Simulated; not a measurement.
Zr II, configuration [Kr] 4d2 5s1.

Calculated with a radial shooting solver on a logarithmic mesh with Libxc functionals: Dirac Kohn-Sham, OLYP, spin-unpolarised, spherical densities, finite nucleus; open shells fill j = l - 1/2 first; Fermi nuclear charge, rms radius 4.2694 fm.

Energy parts (eV):
total: -97964.700
kinetic: 101237.959
electron-nucleus: -236160.588
Hartree: 40100.951
exchange-correlation: -3143.022

Orbitals (lengths in bohr, moments of r in powers of bohr; <r^-3> diverges for s and p1/2; r(90%) holds 90 % of the orbital's charge):
| orbital | occ. | eigenvalue (eV) | r(90%) | <r^4> | <r> | <r^-3> |
|---|---|---|---|---|---|---|
| 1s1/2 | 2 | -17821.57 | 0.0664 | 8.877e-06 | 0.03707 | - |
| 2s1/2 | 2 | -2477.193 | 0.251 | 0.001671 | 0.1623 | - |
| 2p1/2 | 2 | -2268.578 | 0.227 | 0.001120 | 0.1387 | - |
| 2p3/2 | 4 | -2182.741 | 0.233 | 0.001241 | 0.1430 | 2034 |
| 3s1/2 | 2 | -412.0055 | 0.678 | 0.09016 | 0.4579 | - |
| 3p1/2 | 2 | -334.2959 | 0.689 | 0.09561 | 0.4544 | - |
| 3p3/2 | 4 | -320.6006 | 0.704 | 0.1043 | 0.4649 | 328.5 |
| 3d3/2 | 4 | -183.7065 | 0.723 | 0.1184 | 0.4494 | 46.67 |
| 3d5/2 | 6 | -181.1957 | 0.728 | 0.1219 | 0.4529 | 44.70 |
| 4s1/2 | 2 | -61.1571 | 1.77 | 4.231 | 1.213 | - |
| 4p1/2 | 2 | -40.3445 | 2.00 | 6.859 | 1.344 | - |
| 4p3/2 | 4 | -38.5740 | 2.04 | 7.505 | 1.374 | 42.58 |
| 4d3/2 | 2 | -9.8692 | 3.38 | 58.92 | 2.097 | 2.802 |
| 4d5/2 | 0 | -9.7237 | 3.42 | 61.34 | 2.117 | 2.665 |
| 5s1/2 | 1 | -9.5046 | 5.14 | 296.9 | 3.489 | - |

The highest occupied level is 5s1/2 at -9.505 eV. The configuration is held as typed, so some empty levels lie below it. The electron density at the nucleus is 7.47e+04 e/bohr^3. The density falls to 0.001 e/bohr^3 at r = 4.47 bohr. For comparison, the ionisation energy in NIST's Atomic Spectra Database is 13.130 eV (measured). In exact Kohn-Sham theory the highest level is minus the ionisation energy, but local and semilocal functionals leave it too shallow, through self-interaction and a potential that decays too fast; potentials with the right tail come closer.

Beside tabulated values, note that spin-unpolarised runs miss the spin-polarisation part of the exchange energy of open shells.

Run time: the calculation behind this needed 0.08 s of wall time on one thread (processor not recorded).
